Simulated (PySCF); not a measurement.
Computed with PySCF with TPSSh-D3(BJ)/def2-TZVP // TPSS-D3(BJ)/def2-SVP. All species are isolated molecules in the gas phase. One relaxed conformer stands for a flexible species; it need not be the lowest. 

Reference species: [Cu(NH3)(CN)] (neutral, multiplicity 1).

| Item | Result |
|---|---|
| LUMO | -1.36 eV |
| HOMO–LUMO gap | 4.92 eV |
| coordination number | 2 |
| mean distance from the central atom to its bonded neighbours | 1.893 Å |

Changed species: [Cu(H2O)(CH3)] (L = H2O, X = CH3; the reference has L = NH3, X = CN).

### Question
What does the change do to the LUMO, HOMO–LUMO gap, coordination number and mean distance from the central atom to its bonded neighbours?

### Answer
the LUMO rises by 0.24 eV, to -1.12 eV; the HOMO–LUMO gap drops by 1.06 eV, to 3.86 eV; the coordination number stays essentially unchanged; the mean distance from the central atom to its bonded neighbours goes up by 0.048 Å, to 1.941 Å.
